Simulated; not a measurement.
C2H9ClOSi2 (`CC[SiH](Cl)O[SiH3]`). Charge 0, multiplicity 1.

Cartesian coordinates in Å:
```
C -0.453 2.048 -0.360
C 0.881 1.509 0.148
Si 1.114 -0.312 -0.104
Cl 1.052 -0.739 -2.124
O -0.082 -1.132 0.634
Si -1.084 -2.426 0.518
H -1.293 1.559 0.139
H -0.541 3.122 -0.179
H -0.564 1.882 -1.433
H 1.720 2.020 -0.338
H 0.992 1.698 1.223
H 2.424 -0.798 0.387
H -0.302 -3.666 0.276
H -1.814 -2.539 1.804
H -2.050 -2.227 -0.591
```

Question: List the harmonic frequencies (cm⁻¹, unscaled) at PBE0-D4/def2-TZVP. (Best estimate.)

Answer: Computed: 18, 46, 63, 71, 146, 159, 247, 272, 403, 508, 603, 668, 693, 726, 737, 817, 846, 954, 955, 967, 983, 992, 1055, 1118, 1257, 1271, 1407, 1436, 1496, 1498, 2228, 2235, 2241, 2244, 3039, 3052, 3083, 3123, 3129.

Question: Is this a minimum?

Answer: Yes, all 39 modes are real.

Question: Give the ideal-gas thermochemistry at 298.15 K and 1 bar (rigid rotor, harmonic oscillator; point group C1, symmetry number 1).

Answer: Zero-point energy 279.8 kJ/mol; H(298) − E = 308.5 kJ/mol; entropy 432.4 J/(mol·K), of which translation 170.5, rotation 122.2, vibration 139.6; G(298) − E = 179.6 kJ/mol. Modes under 100 cm⁻¹ are hindered rotations or soft bends, so the harmonic entropy is rough.

Question: Rotational constants (cm⁻¹)?

Answer: 0.07036, 0.04237, 0.03214.

Wall times of runs on this molecule (15 atoms): PBE0-D4/def2-TZVP relaxation, 3 min; PBE0-D4/def2-TZVP vibrational analysis, 5.3 min. They ran on one NVIDIA H100 GPU, with 2 threads (processor not recorded). Some GPUs were shared, and the program was a development build.
